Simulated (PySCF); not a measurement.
C9H11Cl.
SMILES with atom numbers: `[CH3:1][CH2:2][CH2:3][C:4]1=[CH:5][CH:6]=[CH:7]/[C:8]1=[CH:9]/[Cl:10]`

Probes without a nucleus sit at each ring's centroid and 1 Å off its mean plane on both sides; NICS is minus the shielding there, NICSzz its component along the normal. Level: GIAO PBE0/pcSseg-1 (PySCF, non-relativistic, gas phase) on the GFN2-xTB geometry, one conformer.

Ring bond lengths (Å), with Mayer bond orders in brackets: C4–C5 1.350 (1.71), C5–C6 1.451 (1.11), C6–C7 1.344 (1.72), C7–C8 1.464 (1.07), C8–C4 1.470 (1.04).

Q: Give the NICS values of each ring in ppm.

A: 
```json
{"ring": "C4–C5–C6–C7–C8", "type": "5-membered carbocycle; formal bonds 2 double, 3 single", "NICS(0)": "1.0", "NICS(1), two faces": "-2.9 / -3.1", "NICS(1)zz, two faces": "-1.3 / -2.1", "rms pucker (Å)": "0.00", "centre to ring atoms, mean (Å)": "1.20"}
```

Q: What do they say, and how far can they be read as aromaticity?

A: 
- C4–C5–C6–C7–C8: mean NICS(1)zz -1.7 ppm, near zero. That is too small in size for a clear verdict by the NICS criterion.

Q: What does the geometric index give? HOMA = 1 − mean of α(R − Ropt)² over the ring bonds, with Krygowski's 1993 parameters (CC: Ropt 1.388 Å, α 257.7 Å⁻²).

A: 
- C4–C5–C6–C7–C8: HOMA -0.03 = 1 − EN − GEO, with mean bond length 1.416 Å, EN = α(Ropt − mean)² = 0.201 and GEO = α × variance = 0.831. The geometric and the magnetic index point the same way.

Q: At the second NICS(1) probe listed for ring C4–C5–C6–C7–C8, 1 Å off the ring, how large is the induced field along the normal in 1 T applied along it?

A: NICSzz × B0 = -2.1 ppm × 1 T = -2 μT, against the applied field.

Q: List the ring angles and the Hirshfeld charges of the ring atoms.

A: 
- C4–C5–C6–C7–C8: C4 107.0° (-0.004 e), C5 109.9° (-0.055 e), C6 108.9° (-0.057 e), C7 108.1° (-0.076 e), C8 106.1° (-0.012 e); sum 540.0° against 540° for a flat convex ring.

Conformer computed: `[CH3:1][CH2:2][CH2:3][C:4]1=[CH:5][CH:6]=[CH:7]/[C:8]1=[CH:9]/[Cl:10]`: C1–C2–C3–C4 -65°, C2–C3–C4–C5 101°.

Time and hardware: the PBE0/pcSseg-1 NMR shielding run behind this (21 atoms in its input) took 73 s of wall time on one thread of Arm Neoverse V1, with a peak memory of 1.1 GiB. The host was shared with other jobs, which can slow a run.
